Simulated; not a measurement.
Species: C$_{2}$H$_{9}$OSi$_{2}$, net charge 0, doublet state. It need not be the lowest isomer of its formula. 
Structure (B3LYP-D3(BJ)/def2-TZVP minimum search):
```xyz
14

C      1.6620    -0.8648    -0.7564
Si     0.0418    -0.3673     0.0541
C     -1.3741    -1.2466    -0.8022
O      0.0868    -0.7277     1.6778
Si    -0.3246     1.9421    -0.0143
H      1.8165    -1.9460    -0.6820
H      2.5107    -0.3660    -0.2859
H      1.6620    -0.6035    -1.8169
H     -2.3267    -1.0190    -0.3212
H     -1.2313    -2.3305    -0.7765
H     -1.4427    -0.9449    -1.8502
H      0.4520    -1.5765     1.9405
H     -0.6798     2.4488    -1.3684
H      0.7763     2.7800     0.5316
```
Charge 0, spin multiplicity 2.

Basis-set convergence of Hartree-Fock and CCSD(T) correlation energies (hartree) with the program. Valence correlation only, unless marked. Open shells are spin-unrestricted. No spin-orbit coupling. No relativistic terms.

```csv
basis,functions,E(HF),"E(corr, CCSD(T))"
cc-pV(D+d)Z,133,-733.74875,-0.74937
cc-pV(T+d)Z,294,-733.83065,-0.91913
cc-pV(Q+d)Z,563,-733.84877,-0.97251
```

Extrapolating the two largest sets (X = 3 and 4) as X^-3: E(corr) = (64·(-0.97251) - 27·(-0.91913))/37 = -1.0115 Eh, an estimate of the basis-set limit. The largest set recovers 96.1 % of it, the smallest 74.1 %.
